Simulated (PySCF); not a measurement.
Isomers of C6H10O, one GFN2-xTB conformer each. Single-point energies are computed at PBE0/pcSseg-1 (PySCF, gas phase, no added dispersion term), electronic only.

Task: Rank them by PBE0/pcSseg-1 energy, lowest first (kJ/mol).
A. `[CH2:1]=[CH:2]/[C:3](=[CH:4]/[CH3:5])[O:6][CH3:7]` with C1–C2–C3–C4 -166°, C2–C3–O6–C7 76°
B. `[CH2:1]=[CH:2]/[CH:3]=[CH:4]\[O:5][CH2:6][CH3:7]` with C1–C2–C3–C4 180°, C3–C4–O5–C6 175°, C4–O5–C6–C7 173°
C. `[CH2:1]=[C:2]1[CH2:3][CH:4]([CH2:5][OH:6])[CH2:7]1` with C3–C4–C5–O6 -78°, C4–C5–O6–H 55°
D. `[O:1]=[C:2]1[CH2:3][CH2:4][CH2:5][CH2:6][CH2:7]1` with O1–C2–C3–C4 126°, C2–C3–C4–C5 56°, C3–C4–C5–C6 -59°, C4–C5–C6–C7 59° (cyclohexanone)
E. `[OH:1][C@@:2]12[CH2:3][CH2:4][CH2:5][C@@H:6]1[CH2:7]2` with H–O1–C2–C3 -64°, O1–C2–C3–C4 162°, C2–C3–C4–C5 -27°, C3–C4–C5–C6 27°, C4–C5–C6–C7 48°

Result: D (0.0), E (99.5), B (171.1), A (184.1), C (184.7).

As drawn, the lowest has a C=O bond, which the highest lacks; the highest has a four-membered ring, an O–H bond and a C=C bond outside aromatic rings, which the lowest lacks. Neighbours about 10 kJ/mol apart or less (C=C/C(=C/C)OC and C=C1CC(CO)C1) can change places with a better method, another conformer or zero-point energy. GFN2-xTB itself gives, in the same order: 0.0, 56.6, 178.2, 187.7, 149.4. Both levels put the same isomer lowest; measured from each level's own lowest isomer, the values differ by up to 42.9 kJ/mol (O[C@@]12CCC[C@@H]1C2: 56.6 against 99.5).

Task: Which frontier levels, dipoles and rotational constants go with these structures?

Result: 
```tsv
SMILES	HOMO (eV, PBE0/pcSseg-1)	LUMO (eV)	dipole (D)	A, B, C (MHz)
O=C1CCCCC1	-6.95	-0.38	3.24	4248, 2538, 1792
O[C@@]12CCC[C@@H]1C2	-6.99	1.28	1.67	4481, 2624, 2130
C=C/C=C\OCC	-5.91	-0.34	2.32	8139, 1085, 970.4
C=C/C(=C/C)OC	-6.41	-0.58	1.31	3941, 2053, 1455
C=C1CC(CO)C1	-7.21	0.14	1.27	7594, 1455, 1311
```

Timing: 5 timed runs behind this (PBE0/pcSseg-1 NMR shielding; inputs of 17 atoms) took 20 to 59 s of wall time each (median 22 s), on one thread of Arm Neoverse V1 (where recorded). Some hosts were shared with other jobs, which can slow a run.
